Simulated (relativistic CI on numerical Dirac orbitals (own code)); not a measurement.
Inner-shell lines of Cm⁶⁴⁺

Calculated at this level of theory: Dirac-Coulomb-Breit CI, KLI orbitals optimised for each configuration, a model potential for QED, valence Slater integrals scaled by 0.9 (own radial code, finite nucleus).

CI space (outside the closed core [Ne] 3s2 3d10): 3p⁶4s²4p², 3p⁵4s²4p²4d, 3p⁵4s²4p²5s, 3p⁵4s²4p²5d, 3p⁵4s4p³5s, 3p⁶4s4p³. Levels of other configurations are missing.

The table holds the strongest lines. The upper levels have an inner-shell vacancy. Auger decay, open to those above the ionisation limit, is not computed, and radiative decays to configurations outside the model are missing too. Absolute energies can be off by a few tenths of a per cent, and at this charge the scaling can make term splittings too narrow, so close lines can change order. LS names give the leading component, which can be well under half, for lower levels too. Brackets number the levels in order of energy.

```
E (eV)                   Upper              Lower   A (s⁻¹)  gA (s⁻¹)
4514.8   3p⁵4s²4p²4d ³F°3 [54]  3p⁶4s²4p² ¹D2 [3]  1.06e+14  7.45e+14
4515.5   3p⁵4s²4p²4d ³P°2 [51]  3p⁶4s²4p² ³P1 [2]  1.69e+14  8.46e+14
4520.1   3p⁵4s²4p²4d ¹D°2 [59]  3p⁶4s²4p² ¹D2 [3]  1.09e+14  5.45e+14
4521.0  3p⁵4s²4p²4d ³D°3 [102]  3p⁶4s²4p² ³P2 [6]  3.71e+14  2.60e+15
4523.7   3p⁵4s²4p²4d ³D°1 [22]  3p⁶4s²4p² ³P0 [1]  3.91e+14  1.17e+15
4524.4   3p⁵4s²4p²4d ¹F°3 [63]  3p⁶4s²4p² ¹D2 [3]  2.42e+14  1.69e+15
4524.7   3p⁵4s²4p²4d ³D°2 [57]  3p⁶4s²4p² ³P1 [2]  1.90e+14  9.51e+14
4525.2  3p⁵4s²4p²4d ¹P°1 [107]  3p⁶4s²4p² ¹S0 [7]  2.39e+14  7.16e+14
4532.2  3p⁵4s²4p²4d ³P°2 [105]  3p⁶4s²4p² ³P2 [6]  2.39e+14  1.19e+15
4533.6   3p⁵4s²4p²4d ¹D°2 [68]  3p⁶4s²4p² ¹D2 [3]  2.59e+14  1.30e+15
5593.4  3p⁵4s²4p²4d ¹F°3 [131]  3p⁶4s²4p² ¹D2 [3]  1.48e+14  1.04e+15
5603.1  3p⁵4s²4p²4d ³P°2 [194]  3p⁶4s²4p² ³P2 [6]  1.42e+14  7.12e+14
5606.1  3p⁵4s²4p²4d ³D°3 [197]  3p⁶4s²4p² ³P2 [6]  1.58e+14  1.10e+15
6080.3  3p⁵4s²4p²5d ³D°1 [165]  3p⁶4s²4p² ³P0 [1]  1.96e+14  5.87e+14
6084.8  3p⁵4s²4p²5d ³D°3 [255]  3p⁶4s²4p² ¹D2 [3]  1.17e+14  8.19e+14
6084.9  3p⁵4s²4p²5d ¹D°2 [256]  3p⁶4s²4p² ¹D2 [3]  1.64e+14  8.19e+14
6085.8  3p⁵4s²4p²5d ³D°2 [244]  3p⁶4s²4p² ³P1 [2]  1.20e+14  6.00e+14
6090.1  3p⁵4s²4p²5d ³D°3 [339]  3p⁶4s²4p² ³P2 [6]  1.41e+14  9.84e+14
6091.4  3p⁵4s²4p²5d ³P°2 [342]  3p⁶4s²4p² ³P2 [6]  1.63e+14  8.17e+14
7208.3  3p⁵4s²4p²5d ³D°3 [454]  3p⁶4s²4p² ³P2 [6]  8.19e+13  5.74e+14
```

The run behind this took 0.95 s of wall time on one thread (processor not recorded).
